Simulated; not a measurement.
Reactions of `OC1=C(F)C1`.

Computed with an electronic-structure code on PBE0-D4/def2-TZVP structures; ΔE is electronic, products minus reactants. CCSD(T)/CBS is the MP2 limit (def2-TZVPP, def2-QZVPP) plus CCSD(T) − MP2 in def2-TZVPP, frozen cores. This one scheme is used for every species, atoms too. DFT in def2-TZVPP. No spin–orbit coupling; open shells (•) take unrestricted orbitals. Spin–orbit coupling would lower the free atoms: a little for C, F, O. Bonds to Br are less sure, by a few kJ/mol each and by 10 to 20 or more in all where they break to atoms, as the def2 sets lack core-valence functions. Scalar relativity is left out up to krypton. Each species was taken in one conformer, which may not be the lowest.

```tsv
reaction	CCSD(T)/CBS(def2) (kJ/mol)
`OC1=C(F)C1` + H₂ → `OC1=CC1` + H–F	?
`OC1=C(F)C1` → 3 C• + F• + 3 H• + O•	3271
`OC1=C(F)C1` + CH₃OH → `COC1=C(F)C1` + H₂O	-17
`OC1=C(F)C1` + NH₃ → `NC1=C(O)C1` + H–F	-58
`OC1=C(F)C1` + HBr → `FC1=C(Br)C1` + H₂O	-25
```

(1) Fill in the missing values. (Best estimate.)

Largest T1 diagnostic: 0.012, for `OC1=C(F)C1`.

Answers

(1) Computed: `OC1=C(F)C1` + H₂ → `OC1=CC1` + H–F: -137.0 kJ/mol.

Wall-clock times of runs on species here (2 to 11 atoms): PBE0-D4/def2-TZVPP single point (11 runs), 0.05 to 4.2 s each; MP2/def2-QZVPP single point (5 runs), 11 to 36 s each. They ran on 2 to 4 threads of various AMD EPYC, Arm Neoverse and Intel Xeon processors (where recorded). Some hosts were shared, and the program was a development build.
